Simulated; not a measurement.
Program: an electronic-structure code.

The input (input.yaml):

```yaml
crystal:
  lattice:
    - [0.0, 5.43, 5.43]
    - [5.43, 0.0, 5.43]
    - [5.43, 5.43, 0.0]
  atoms:
    - { symbol: Si, position: [0.01511325, -0.00462043, -0.00517722] }
    - { symbol: Si, position: [0.14096387, 0.11844736, 0.11899513] }
    - { symbol: Si, position: [0.00538102, 0.00666961, 0.49414254] }
    - { symbol: Si, position: [0.14075926, 0.11911523, 0.62174972] }
    - { symbol: Si, position: [0.00489599, 0.49368741, 0.00842972] }
    - { symbol: Si, position: [0.14096182, 0.62228533, 0.11901104] }
    - { symbol: Si, position: [0.00532828, 0.49455255, 0.49416698] }
    - { symbol: Si, position: [0.0854119, 0.63790227, 0.63952292] }
    - { symbol: Si, position: [0.51544974, -0.00338381, -0.0031077] }
    - { symbol: Si, position: [0.64177861, 0.11975316, 0.11936149] }
    - { symbol: Si, position: [0.5152996, -0.00293756, 0.49125465] }
    - { symbol: Si, position: [0.6169696, 0.13455474, 0.62453508] }
    - { symbol: Si, position: [0.51544554, 0.49168904, -0.00310212] }
    - { symbol: Si, position: [0.61687147, 0.62415002, 0.13547574] }
    - { symbol: Si, position: [0.45767359, 0.51418301, 0.51458897] }
    - { symbol: Si, position: [0.61691327, 0.62462134, 0.62454218] }
    - { symbol: Cu, position: [0.82807818, 0.38989623, 0.39284177] }
total_charge: 1
basis:
  ecutwfc: 420.0
kpoints:
  mp_grid: { grid: [2, 2, 2] }
hamiltonian:
  xc: pbesol
  pseudopotentials: { kind: paw, paw: { folder: soft_1 } }
scf:
  occupations: { method: fermi_dirac, width: 0.05 }
  lower_state_search: "off"
  max_iter: 89
neb:
  images: 7
  f_tol: 0.03
  initial_path: linear
  max_iterations: 8
  optimiser: cg
  final_atoms:
    - { symbol: Si, position: [0.01094286, 0.01095087, -0.03552159] }
    - { symbol: Si, position: [0.11491031, 0.11500121, 0.12646272] }
    - { symbol: Si, position: [-0.00500479, -0.00500948, 0.50010592] }
    - { symbol: Si, position: [0.13627901, 0.13628795, 0.59195387] }
    - { symbol: Si, position: [-0.01369823, 0.49993646, 0.01214432] }
    - { symbol: Si, position: [0.11633701, 0.64140027, 0.12678507] }
    - { symbol: Si, position: [-0.00525901, 0.51025961, 0.50048915] }
    - { symbol: Si, position: [0.11699558, 0.62200318, 0.63980519] }
    - { symbol: Si, position: [0.49985948, -0.01370149, 0.01215873] }
    - { symbol: Si, position: [0.64140032, 0.1162897, 0.12677548] }
    - { symbol: Si, position: [0.5102659, -0.0052546, 0.50047203] }
    - { symbol: Si, position: [0.62200217, 0.11696427, 0.63982923] }
    - { symbol: Si, position: [0.50105979, 0.50100561, 0.01213271] }
    - { symbol: Si, position: [0.6141055, 0.61411629, 0.15868791] }
    - { symbol: Si, position: [0.49001319, 0.48999383, 0.52985212] }
    - { symbol: Si, position: [0.62170856, 0.62171585, 0.63970503] }
    - { symbol: Cu, position: [1.27868742, 0.27869226, 0.16219514] }
  order_check: true
```

Run as:

```bash
$ dft run input.yaml --threads 1 --pin off --max-ram 3072MiB --backend cpu --events-out ev --progress --plain --runs-dir out
```

Q: What does the program answer?

A: The input was rejected before any iteration.

```
Error: YAML parse error: error: line 41 column 14: unknown variant `cg`, expected one of quadratic_models, fire, lbfgs
  --> <input>:41:14
   |
39 |   initial_path: linear
40 |   max_iterations: 8
41 |   optimiser: cg
   |              ^ unknown variant `cg`, expected one of quadratic_models, fire, lbfgs
42 |   final_atoms:
43 |     - { symbol: Si, position: [0.01094286, 0.01095087, -0.03552159] }
```

Run time: the PBEsol path search behind this (17 atoms in its input) lasted 0.02 s of wall time on one thread of Arm Neoverse V1. The host was shared with other jobs. The program was a development build.
